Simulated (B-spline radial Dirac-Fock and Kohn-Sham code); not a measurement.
# Bh: input and output of one calculation

ΔSCF core binding energies without Breit or QED terms, calculated with a radial B-spline solver.

Input (task.json):

```json
{"items": [{"Z": 107, "q": 0, "cfg": [[1, 0, 2], [2, 0, 2], [2, 1, 6], [3, 0, 2], [3, 1, 6], [3, 2, 10], [4, 0, 2], [4, 1, 6], [4, 2, 10], [4, 3, 14], [5, 0, 2], [5, 1, 6], [5, 2, 10], [5, 3, 14], [6, 0, 2], [6, 1, 6], [6, 2, 5], [7, 0, 2]], "A": 270, "rrms": 5.9733, "do": "settings", "holes": ["K", "L3", "M5"],
  "settings": [{"rel": "dirac", "method": "hf", "nuc": "fermi", "radius_factor": 2.0, "rmax": 45.0, "h": 0.3, "order": 8, "points": 10, "c_factor": 1.0, "maxit": 60, "damp": 0.5, "ndamp": 3, "tol": 1e-08}]}]}
```

Command: `python xray2_run.py task.json out`

Ground-state iterations:

```
iter   energy (Ha)        error
   1   -41644.14341585  7.00e+00
   2   -41648.53525503  4.68e-01
   3   -41649.83902397  1.44e-01
   4   -41649.86553982  6.27e-02
   5   -41649.86862016  1.09e-02
   6   -41649.86889112  1.76e-03
   7   -41649.86890486  3.05e-04
   8   -41649.86890591  6.77e-05
   9   -41649.86890603  3.05e-05
  10   -41649.86890605  3.37e-06
  11   -41649.86890605  8.17e-07
```

The ground state converged in 11 iterations, with total energy -41649.86891 Ha, virial ratio 1.74707 and highest orbital energy -7.92 eV. ΔSCF binding energies: K (1s) 168910.7 eV, L3 (2p3/2) 24560.7 eV, M5 (3d5/2) 5455.1 eV.
